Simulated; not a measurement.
Q: Ac4+, configuration [Xe] 4f14 5d10 6s1 6p6 (not the ground configuration). Calculated with a radial shooting solver on a logarithmic mesh with Libxc functionals: Dirac Kohn-Sham, PBE, spin-unpolarised, spherical densities, finite nucleus; Fermi nuclear charge, rms radius 5.6697 fm.

Spin-orbit splittings of the eigenvalues, e(l+1/2) - e(l-1/2), with zeta = 2 splitting/(2l+1) and mean radii in bohr:

| shell | occ. | splitting (eV) | zeta (eV) | <r> j=l-1/2 | <r> j=l+1/2 |
|---|---|---|---|---|---|
| 2p | 6 | 3249 | 2166 | 0.04833 | 0.05815 |
| 3p | 6 | 742.0 | 494.6 | 0.1455 | 0.1632 |
| 3d | 10 | ? | ? | 0.1410 | 0.1463 |
| 4p | 6 | 190.1 | 126.7 | 0.3365 | 0.3723 |
| 4d | 10 | 35.25 | 14.10 | 0.3709 | 0.3819 |
| 4f | 14 | 8.879 | 2.537 | 0.3760 | 0.3816 |
| 5p | 6 | 42.72 | 28.48 | 0.7473 | 0.8267 |
| 5d | 10 | 6.232 | 2.493 | 0.9405 | 0.9692 |
| 6p | 6 | 7.653 | 5.102 | 1.730 | 1.914 |

Estimate the 3d splitting.

A: 153.1 eV (zeta = 61.24 eV).

Timing: the run behind this took 0.18 s on one thread (processor not recorded).
